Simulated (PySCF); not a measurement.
HO2, charge -1, singlet, geometry from GFN2-xTB (a state made from the parent by changing its charge) (in this run its highest filled SCF level lies above zero, so its values depend strongly on the basis, on diffuse functions most of all); DF-M062X/pc-2 in PySCF.

The PySCF input:
```python
from pyscf import gto, scf, dft

mol = gto.Mole()
mol.atom = '''
    O     0.69941865   -0.35285691    0.01569218
    O    -0.55108711    0.39386625   -0.01870648
    H    -1.18665229   -0.32807469    0.02411448
'''
mol.basis = 'pc-2'
mol.charge = -1
mol.verbose = 5
mol.build()

mf = dft.RKS(mol)
mf.xc = 'm062x'
mf = mf.density_fit(auxbasis='def2-universal-jkfit')
mf.kernel()
mf.analyze()
```

What the program printed (banner, timings and long lists left out):

```
PySCF version 2.14.0

[INPUT] verbose = 5
[INPUT] max_memory = 4000
[INPUT] num. atoms = 3
[INPUT] num. electrons = 18
[INPUT] charge = -1
[INPUT] spin (= nelec alpha-beta = 2S) = 0
[INPUT] symmetry False subgroup None
[INPUT] Mole.unit = angstrom
[INPUT] Symbol           X                Y                Z      unit          X                Y                Z       unit  Magmom
[...]
[INPUT] ---------------- BASIS SET ----------------
[INPUT] l, kappa, [nprim/nctr], expnt,             c_1 c_2 ...
[INPUT] H
[...]
                                11.35             0.018487    0    0
                                2.5993            0.089742    0    0
                                0.73513           0.28111    0    0
                                0.23167              0    1    0
                                0.074147             0    0    1
[...]
                                0.45                 0    1
[...]
[INPUT] O
[...]
                                2217.3            0.0041375 -1.9275e-06    0    0
                                504.74            0.021245 -5.7964e-05    0    0
                                142.87            0.082453 -0.00079494    0    0
                                46.3              0.23671 -0.0073125    0    0
                                16.337            0.44039 -0.040574    0    0
                                5.9828            0.36465 -0.091594    0    0
                                1.6718               0 0.2094    0    0
                                0.64662              0    0    1    0
                                0.21669              0    0    0    1
[...]
                                13.935            0.049005    0    0
                                4.1531            0.18255    0    0
                                1.4158            0.37633    0    0
                                0.47549              0    1    0
                                0.14529              0    0    1
[...]
                                0.65                 0    1
[...]
nuclear repulsion = 29.8876043858388
number of shells = 11
number of NR pGTOs = 107
number of NR cGTOs = 74
basis = pc-2
ecp = {}

******** <class 'pyscf.df.df_jk.DFRKS'> ********
method = DFRKS
initial guess = minao
damping factor = 0
level_shift factor = 0
DIIS = <class 'pyscf.scf.diis.CDIIS'>
diis_start_cycle = 1
diis_space = 8
diis_damp = 0
SCF conv_tol = 1e-09
SCF conv_tol_grad = None
SCF max_cycles = 50
direct_scf = False
XC library pyscf.dft.libxc version 7.1.2
    S. Lehtola, C. Steigemann, M. J. T. Oliveira, and M. A. L. Marques,  SoftwareX 7, 1–5 (2018)
XC functionals = m062x
    Y. Zhao and D. G. Truhlar,  Theor. Chem. Acc. 120, 215 (2008)
    Y. Zhao and D. G. Truhlar,  Theor. Chem. Acc. 120, 215 (2008)
radial grids:
    Treutler-Ahlrichs [JCP 102, 346 (1995); DOI:10.1063/1.469408] (M4) radial grids

becke partition: Becke, JCP 88, 2547 (1988); DOI:10.1063/1.454033
pruning grids: <function nwchem_prune>
grids dens level: 3
symmetrized grids: False
atomic radii adjust function: <function treutler_atomic_radii_adjust>
small_rho_cutoff = 0
Set gradient conv threshold to 3.16228e-05
Initial guess from minao.
atom O rad-grids = 75, ang-grids = [ 50  50  50  50  50  50  50  50  50  50  50  50  50  50  50  50  50  50
  50  50  50  50  50  86  86  86  86  86  86  86  86  86 266 266 266 266
 266 266 266 302 302 302 302 302 302 302 302 302 302 302 302 302 302 302
 302 302 302 302 302 266 266 266 266 266 266 266 266 266 266 266 266 266
 266 266 266]
atom H rad-grids = 50, ang-grids = [ 50  50  50  50  50  50  50  50  50  50  50  50  50  50  50  86  86  86
  86 266 266 266 266 266 302 302 302 302 302 302 302 302 302 302 302 302
 302 266 266 266 266 266 266 266 266 266 266 266 266 266]
tot_boxes 1080, boxes in each direction [10  8  7]
Padding 4 grids
tot grids = 37976
nelec by numeric integration = 16.997898988736033
******** <class 'pyscf.df.df.DF'> ********
auxbasis = def2-universal-jkfit
num shells = 56, num cGTOs = 172
size of aux basis 172
int3c2e [1/1], AO [0:11], nrow = 2775
E1 = -265.9281146465034  E2 = 85.275639957383  Ecoul = 102.26892052200343  Exc = -16.993280564620424
init E= -150.764870303282
cond(S) = 1005.9056240091229
[...]
  mo_energy =
[-19.81591275 -19.78022342  -1.38432707  -1.03213499  -0.62342473
  -0.54388063  -0.5007745   -0.35090514  -0.31150069  -0.06491516
   0.03372551   0.28810724   0.31494073   0.33328153   0.34112567
   0.39899481   0.41718398   0.42425306   0.74771943   0.83001155
   0.84879629   0.95101607   1.19183103   1.25114664   1.3835157
   1.45968611   1.49661469   1.66131943   1.71180465   1.79868974
   1.8421656    1.93926299   1.95667214   2.04483885   2.15689462
   2.2788694    2.37323942   2.39778837   3.00877084   3.38207295
   3.39052089   3.46470444   3.60481692   3.64986916   3.72662644
   3.82403726   3.93435592   3.93644293   3.99784196   4.08832139
   4.13705869   4.32545311   4.4150076    4.56407525   4.66309945
   4.68424397   5.00033071   5.03241656   5.15206403   5.79557237
   5.89953127   5.97374652   5.97771495   5.99118072   6.10065757
   6.12478968   6.13801008   6.2909009    6.49805358   6.53330563
   6.69973024   7.00677779  11.13341614  15.53080516]
nelec by numeric integration = 18.000000390162114
E1 = -275.8894360713841  E2 = 95.17001241068796  Ecoul = 113.20445956851631  Exc = -18.03444715782835
cycle= 1 E= -150.831819274857  delta_E= -0.0669  |g|= 0.677  |ddm|= 1.38
[...]
  mo_energy =
[-19.19718351 -18.83326779  -0.80588917  -0.45508369  -0.20842497
  -0.08826929  -0.04252226   0.16110702   0.18036625   0.25025423
   0.47618552   0.57082868   0.64464157   0.66522512   0.70504828
   0.78616905   0.79384239   0.79855534   1.08762286   1.10419679
   1.16173857   1.35220752   1.48828257   1.72455802   1.73799188
   1.96788695   1.99288543   2.11671938   2.17217454   2.21924282
   2.3205386    2.42437041   2.45629943   2.56283968   2.6988692
   2.85779642   2.96988181   2.98091976   3.4496239    3.77411766
[...]
converged SCF energy = -150.939626902243
Total Energy =                        -150.939626902242594
[...]
1 O 4dxz        -0.50168  -0.01012  -0.00571   0.51753  -0.00541
1 O 4dx2-y2      0.03525   0.50582  -0.25568   0.02057   0.47130
1 O 4f-3        -0.00427  -0.19778   0.05564   0.00340  -0.01552
1 O 4f-2        -0.00289  -0.00417   0.01438  -0.19543  -0.00045
1 O 4f-1        -0.00745  -0.06469  -0.01035  -0.01271  -0.15304
1 O 4f+0        -0.01470   0.00865   0.00024  -0.15177   0.02133
1 O 4f+1         0.00063   0.01563   0.08856   0.01441  -0.04884
1 O 4f+2        -0.06274   0.01974  -0.00280   0.07118   0.01355
1 O 4f+3        -0.00015  -0.09267   0.10668   0.01370   0.07276
2 H 1s          -0.00001   0.00026  -0.00657   0.00000   0.00011
2 H 2s          -0.00001   0.00963  -0.01567  -0.00001   0.04447
2 H 3s          -0.00006  -0.00635  -0.05787  -0.00001   0.06927
2 H 2px         -0.00022   0.14620  -0.06342   0.00005   0.01315
2 H 2py         -0.00319  -0.08638  -0.02081   0.00033  -0.05321
2 H 2pz         -0.05748   0.00404   0.00149   0.00676   0.00284
2 H 3px         -0.00011  -0.04995   0.09033  -0.00015  -0.09865
2 H 3py         -0.00225   0.04583   0.10596  -0.00084   0.00711
2 H 3pz         -0.04196  -0.00226  -0.00628  -0.01576   0.00014
2 H 3dxy         0.00415  -0.01386  -0.02673  -0.00198  -0.13046
2 H 3dyz         0.09906   0.00539  -0.00053   0.02627   0.00483
2 H 3dz^2       -0.01008  -0.04860  -0.00865  -0.00217   0.03659
2 H 3dxz         0.06674  -0.00064   0.00134  -0.03900   0.00742
2 H 3dx2-y2     -0.00508   0.18217   0.00272  -0.00164   0.01259
               #71       #72       #73       #74
0 O 1s          -0.00014   0.00037   0.00138  -0.00102
0 O 2s          -0.00121   0.00183   0.00293  -0.00050
0 O 3s           0.06104  -0.01030  -0.08722   0.06678
0 O 4s          -0.07797  -0.14317  -0.68576   0.47463
0 O 2px          0.00136  -0.00251  -0.00137  -0.00353
0 O 2py         -0.00130   0.00103   0.00089   0.00221
0 O 2pz          0.00006  -0.00004  -0.00004  -0.00010
0 O 3px          0.09062  -0.00015   0.03085  -0.01935
0 O 3py          0.02007  -0.01170   0.01407  -0.00540
0 O 3pz         -0.00060   0.00064  -0.00061   0.00019
0 O 4px         -0.07261  -0.00295   0.06179  -0.17008
0 O 4py         -0.00272  -0.00534  -0.02537   0.10332
0 O 4pz          0.00056   0.00031   0.00107  -0.00477
0 O 3dxy        -0.07582   0.04407  -0.03054   0.17234
0 O 3dyz        -0.00256   0.00016  -0.00017   0.00483
0 O 3dz^2       -0.04426   0.03449  -0.01811   0.11157
0 O 3dxz         0.00362  -0.00183   0.00137  -0.00797
0 O 3dx2-y2      0.02296  -0.05278   0.02547  -0.08886
0 O 4dxy         0.35986  -0.14910   0.01307   0.10335
0 O 4dyz         0.00002  -0.01046   0.00117   0.00273
0 O 4dz^2        0.32875  -0.14950   0.01460   0.06263
0 O 4dxz        -0.01368   0.00653  -0.00058  -0.00484
0 O 4dx2-y2     -0.53206   0.05476  -0.00254  -0.04894
0 O 4f-3        -0.11680   0.00504   0.02063  -0.13866
0 O 4f-2         0.00321   0.00713  -0.00091  -0.00736
0 O 4f-1         0.01354  -0.04395  -0.00048   0.05603
0 O 4f+0        -0.00046   0.00532   0.00001  -0.00636
0 O 4f+1        -0.09754   0.04760   0.00426  -0.09145
0 O 4f+2         0.00482   0.00358  -0.00119   0.00375
0 O 4f+3         0.15954   0.05050  -0.01699  -0.01141
1 O 1s          -0.00013  -0.00008   0.00095   0.00134
1 O 2s          -0.00244   0.00368   0.00497   0.00138
1 O 3s           0.03417   0.06126  -0.06619  -0.11610
1 O 4s           0.00379  -0.02646  -0.50178  -0.67112
1 O 2px          0.00006   0.00103   0.00052  -0.00333
1 O 2py          0.00155  -0.00307  -0.00521   0.00077
1 O 2pz         -0.00008   0.00016   0.00028  -0.00003
1 O 3px          0.00545   0.11869  -0.00120  -0.01932
1 O 3py          0.01605   0.04986   0.02613   0.01452
1 O 3pz          0.00088   0.00334   0.00142   0.00069
1 O 4px         -0.05578  -0.07797   0.18749  -0.11397
1 O 4py          0.00928  -0.06197   0.03999   0.15627
1 O 4pz         -0.00027   0.00378  -0.00315  -0.00796
1 O 3dxy        -0.10048   0.11802   0.24376  -0.06571
1 O 3dyz        -0.00378  -0.00637  -0.00580  -0.01069
1 O 3dz^2       -0.04682  -0.05045  -0.01975  -0.16214
1 O 3dxz         0.00505  -0.00684  -0.01328   0.00172
1 O 3dx2-y2      0.00317  -0.01734  -0.04832   0.08001
1 O 4dxy        -0.09169  -0.79499   0.15232  -0.07466
1 O 4dyz         0.00240   0.03397   0.00226  -0.00297
1 O 4dz^2        0.28129   0.24321   0.05043  -0.06356
1 O 4dxz         0.01019   0.04512  -0.00774   0.00325
1 O 4dx2-y2     -0.44939   0.12253  -0.03176   0.04896
1 O 4f-3         0.20141  -0.02009   0.02051  -0.15739
1 O 4f-2        -0.01190  -0.01677   0.01810  -0.00011
1 O 4f-1        -0.01655  -0.04060   0.01745   0.08203
1 O 4f+0         0.00209   0.00640  -0.00392  -0.01039
1 O 4f+1        -0.00150  -0.07161   0.12153  -0.05151
1 O 4f+2        -0.01110   0.00528  -0.00263   0.00274
1 O 4f+3        -0.15284  -0.15393   0.11207   0.03981
2 H 1s           0.00084  -0.00757   0.00337   0.00392
2 H 2s           0.03795   0.01939  -0.20362  -0.08150
2 H 3s           0.04195   0.06487  -0.11377  -0.05572
2 H 2px         -0.02070  -0.05664  -0.08639  -0.10748
2 H 2py          0.06167  -0.08181  -0.14897  -0.11652
2 H 2pz         -0.00329   0.00476   0.00860   0.00693
2 H 3px          0.08729   0.08417   0.08953   0.05848
2 H 3py         -0.06417   0.14637   0.09568   0.07784
2 H 3pz          0.00310  -0.00843  -0.00571  -0.00457
2 H 3dxy        -0.08270  -0.24122  -0.00414  -0.01112
2 H 3dyz         0.00145   0.01916  -0.00101   0.00253
2 H 3dz^2        0.02514   0.16217  -0.02194   0.02327
2 H 3dxz         0.00483   0.01441  -0.00008   0.00079
2 H 3dx2-y2     -0.02464   0.04528   0.01905   0.00470
 ** Mulliken pop on meta-lowdin orthogonal AOs  **
 ** Mulliken pop  **
 ** Mulliken atomic charges  **
charge of    0O =     -0.79544
charge of    1O =     -0.48840
charge of    2H =      0.28384

WARN: System has nonzero charge -1; the dipole moment is origin-dependent.
Location of origin: [0. 0. 0.]

Dipole moment(X, Y, Z, Debye): -2.83587, -0.26912,  0.02946
```
